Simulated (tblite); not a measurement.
C4H13NSSi.
Bonds: C1–C2, C2–C3, C2–C4, C4–N5, C2–Si6, Si6–S7. Hydrogens: H8, H9, H10 on C1; H11, H12, H13 on C3; H14, H15 on C4; H16, H17 on N5; H18, H19 on Si6; H20 on S7.

The geometry is computed with GFN2-xTB (gas phase).

Some entries are withheld. Bonds in one row agree within 0.01 Å.

| coordinate | value |
| --- | --- |
| C1–C2, C2–C3 | 1.529 Å |
| C2–C4 | ? |
| C4–N5 | 1.451 Å |
| C2–Si6 | ? |
| Si6–S7 | ? |
| C1–H8 and 5 like bonds | 1.088 Å |
| C4–H14 | 1.096 Å |
| C4–H15 | 1.107 Å |
| N5–H16, N5–H17 | 1.014 Å |
| Si6–H18, Si6–H19 | 1.463 Å |
| S7–H20 | 1.323 Å |
| C1–C2–C3 | 109.4° |
| C1–C2–C4 | ? |
| C1–C2–Si6 | ? |
| C3–C2–C4 | ? |
| C3–C2–Si6 | ? |
| C4–C2–Si6 | ? |
| C2–C4–N5 | 112.0° |
| C2–Si6–S7 | 111.1° |

Task: Estimate the withheld lengths and angles.

Result: 
- C2–C4 = 1.537 Å, drawn single (sp3 carbon bound to silicon to sp3 carbon bound to nitrogen); 0.02 Å above the sum of covalent radii, 1.52 Å.
- C2–Si6 = 1.911 Å, drawn single (sp3 carbon bound to silicon to SiH2 silicon); 0.04 Å above the sum of covalent radii, 1.87 Å.
- Si6–S7 = 2.154 Å, drawn single (ends: SiH2 silicon; sulfur bonded to Si and H); 0.01 Å below the sum of covalent radii, 2.16 Å.
- C1–C2–C4 = 107.9°, at the sp3 carbon bound to silicon; the outer atoms are 2.479 Å apart.
- C1–C2–Si6 = 107.5°, at the sp3 carbon bound to silicon; the outer atoms are 2.784 Å apart.
- C3–C2–C4 = 109.2°, at the sp3 carbon bound to silicon; the outer atoms are 2.499 Å apart.
- C3–C2–Si6 = 110.7°, at the sp3 carbon bound to silicon; the outer atoms are 2.838 Å apart.
- C4–C2–Si6 = 112.0°, at the sp3 carbon bound to silicon; the outer atoms are 2.866 Å apart.

Radii are Cordero's, carbon taken as 0.76, 0.73 or 0.69 Å for four, three, and two or fewer neighbours.

Its GFN2-xTB frequencies are all real (lowest 17 cm⁻¹). The numbers are those of one conformer (C1–C2–C4–N5 -173°, C2–C4–N5–H -62° and 178°, C1–C2–Si6–S7 165°, C2–Si6–S7–H -173°). 3 starts were optimised and ended at 0.00, 0.03 and 0.14 kcal/mol (GFN2-xTB); the lowest of these is shown.

Wall times with 20 atoms in the input: GFN2-xTB harmonic vibrations run, 1.3 s; GFN2-xTB geometry optimisation, 1.6 s. They ran on one thread of Arm Neoverse N1. Each time covers all that its run computed. The hosts were shared with other jobs, which can slow a run.
